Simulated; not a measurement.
The numbers below are computed, except where a source is named.
Sg+, 105 electrons, occupied as [Rn] 5f14 6d3 7s2. Code: a radial shooting solver on a logarithmic mesh with Libxc functionals. Model: scalar-relativistic Kohn-Sham, LDA (Slater exchange, VWN5 correlation), spin-polarised, spherical densities, point nucleus; open shells are filled with parallel spins first (spin-orbit coupling, left out, can overturn this in heavy ions); hard spherical wall at 7 bohr.

Normalised radial functions P(r) = r R(r), r in bohr:

```
   r/bohr * 5f down, o 6d up, + 6d down (the largest magnitude, 1.13, reaches the edge; | marks zero, & curves that meet)
0.0008708                             &
 0.001374                             &
 0.002168                             &
 0.003448                             &
 0.005439                             &
 0.008582                             &
  0.01354                             &
  0.02136                             *&
  0.03371                             |*&
  0.05318                             | * &
  0.08458                             |   & *
   0.1334                            &|            *
   0.2105                        &    |              *
   0.3322                             &
   0.5241      *                      |       &
   0.8269  *                         &|
    1.305             o+*             |
    2.075            &            *   |
    3.274                    &       *|
    5.165                           & *
```

5f down: eigenvalue -38.557 eV, 1 radial node at r = 0.332 bohr, <r> = 0.860 bohr, 90 % of the charge inside 1.33 bohr. 6d up: eigenvalue -12.594 eV, 3 radial nodes at r = 0.128, 0.330, 0.801 bohr, <r> = 2.13 bohr, 90 % of the charge inside 3.25 bohr. 6d down (empty): eigenvalue -11.055 eV, 3 radial nodes at r = 0.128, 0.329, 0.800 bohr, <r> = 2.17 bohr, 90 % of the charge inside 3.34 bohr.

Run time: the run behind this took 0.55 s of wall time on one thread (processor not recorded).
